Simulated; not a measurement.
The numbers below are computed, except where a source is named.
Species: the americium ion Am34+. Configuration: [Kr] 4d10 4f14 5s1 (the NIST ground configuration). Level of theory: non-relativistic Kohn-Sham, LDA (Slater exchange, Perdew-Wang correlation), spin-unpolarised, spherical densities, point nucleus; relativity is left out, which matters for an element this heavy (a radial shooting solver on a logarithmic mesh with Libxc functionals).

Unscreened Slater integrals over Kohn-Sham orbitals (hartree). Empty in this configuration: 5p.

integral     value
F0(5s,5s)   1.4077
F0(5s,4f)   1.7219
G3(5s,4f)  0.15701
F0(5s,4d)   1.7035
G2(5s,4d)  0.16996
F0(5s,4p)   1.6964
G1(5s,4p)  0.16412
F0(5s,5p)   1.3969
G1(5s,5p)  0.96497
F0(4f,4f)   2.8611
F2(4f,4f)   1.5040
F4(4f,4f)  0.97827
F6(4f,4f)  0.71465
F0(4f,4d)   2.7351
F2(4f,4d)   1.3624
F4(4f,4d)  0.88277
G1(4f,4d)   1.4314
G3(4f,4d)  0.97292
G5(4f,4d)  0.71026
F0(4f,4p)   2.6980
F2(4f,4p)   1.3470
G2(4f,4p)   1.0543
G4(4f,4p)  0.77255
F0(4f,5p)   1.7041
F2(4f,5p)  0.55003
G2(4f,5p)  0.15612
G4(4f,5p)  0.15083
F0(4d,4d)   2.6650
F2(4d,4d)   1.3664
F4(4d,4d)  0.92639
F0(4d,4p)   2.6313
F2(4d,4p)   1.3561
G1(4d,4p)   1.6652
G3(4d,4p)   1.0694
F0(4d,5p)   1.6861
F2(4d,5p)  0.57503
G1(4d,5p)  0.16180
G3(4d,5p)  0.16530
F0(4p,4p)   2.6064
F2(4p,4p)   1.3692
F0(4p,5p)   1.6789
F2(4p,5p)  0.58393
G0(4p,5p)  0.12479
G2(4p,5p)  0.16478
F0(5p,5p)   1.3867
F2(5p,5p)  0.74493

The run behind this took 0.09 s of wall time on one thread (processor not recorded).
